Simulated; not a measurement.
Values are calculated unless marked as measured or tabulated.
Q: Neutral tennessine is in [Rn] 5f14 6d10 7s2 7p5. Level of theory: scalar-relativistic Kohn-Sham, PBE, spin-polarised, spherical densities, finite nucleus; Fermi nuclear charge, rms radius of each element as measured or else 0.836 A^(1/3) + 0.57 fm (a radial shooting solver on a logarithmic mesh with Libxc functionals). Open shells are filled with parallel spins first. One electron is removed from 7s, 6p, 7p, 6d in turn, with full relaxation. Which removal costs least, and what does each cost?

A: 7p 9.203 eV; 7s 28.831 eV; 6d 36.725 eV; 6p 109.66 eV. The 7p electron leaves first.

Run times: 5 timed runs behind this took 0.48 to 5.5 s of wall time each (median 0.49 s), on one thread (processor not recorded).
